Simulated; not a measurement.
CH4Al, SMILES `[CH3][AlH-]` (charge -1, multiplicity 3).

Z-matrix (Å, degrees):
```
C
H 1 1.0955
H 1 1.0967 2 107.36
H 1 1.0967 2 107.35 3 -115.90
Al 1 2.0284 2 110.70 4 -122.04
H 5 1.6322 1 117.38 2 179.97
```
Charge -1, spin multiplicity 3.

### Question
Give the CASSCF energy, the corrected energy and the weight of the reference for the program with frozen-core fic-MRCISD+Q@CASSCF(2e,2o)/aug-cc-pVTZ // PBE0-D3(BJ)/def2-TZVPD.

### Answer

| Property | Result |
|---|---|
| CASSCF energy | -282.0907 Ha |
| corrected energy | -282.3863 Ha |
| weight of the reference | 0.900 |
